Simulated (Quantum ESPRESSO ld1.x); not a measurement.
As5+, 28 electrons, occupied as [Ar] 3d10. Calculated with ld1.x of Quantum ESPRESSO 7.5: Dirac Kohn-Sham, LDA (Slater exchange, Perdew-Zunger correlation), spin-unpolarised, spherical densities, point nucleus.

Spin-orbit splittings of the eigenvalues, e(l+1/2) - e(l-1/2), with zeta = 2 splitting/(2l+1) and mean radii in bohr:

| shell | occ. | splitting (eV) | zeta (eV) | <r> j=l-1/2 | <r> j=l+1/2 |
|---|---|---|---|---|---|
| 2p | 6 | 36.51 | 24.34 | 0.1748 | 0.1785 |
| 3p | 6 | 5.061 | 3.374 | 0.6084 | 0.6189 |
| 3d | 10 | 0.7503 | 0.3001 | 0.6582 | 0.6623 |

The calculation behind this needed 1.4 s on one thread (processor not recorded).
